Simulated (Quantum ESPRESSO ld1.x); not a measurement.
Values are calculated unless marked as measured or tabulated.
The aim is neutral radium in [Rn] 7s2. What will ld1.x (Quantum ESPRESSO 7.5) do with this input?

```
 &input
    zed=88.0,
    iswitch=1,
    rel=0,
    dft='R2SCAN',
    config='[Rn] 7s2',
    prefix='ld1',
    max_out_wfc=37,
    file_charge='ld1.rho',
 /
```

Answer. Refused. The program stops in set_dft_from_name with "libxc needed for this functional": this build has no Libxc.

Output (excerpt):

```
     Program LD1 v.7.5 starts

 %%%%%%%%%%%%%%%%%%%%%%%%%%%%%%%%%%%%%%%%%%%%%%%%%%%%%%%%%%%%%%%%%%%%%%%%%%%%%%
     Error in routine set_dft_from_name (2):
     libxc needed for this functional
 %%%%%%%%%%%%%%%%%%%%%%%%%%%%%%%%%%%%%%%%%%%%%%%%%%%%%%%%%%%%%%%%%%%%%%%%%%%%%%

     stopping ...
```

Run on one thread of a shared host, so times are rough (Intel(R) Xeon(R) Processor @ 2.60GHz): 0.48 s of CPU time, 0.5 s wall.
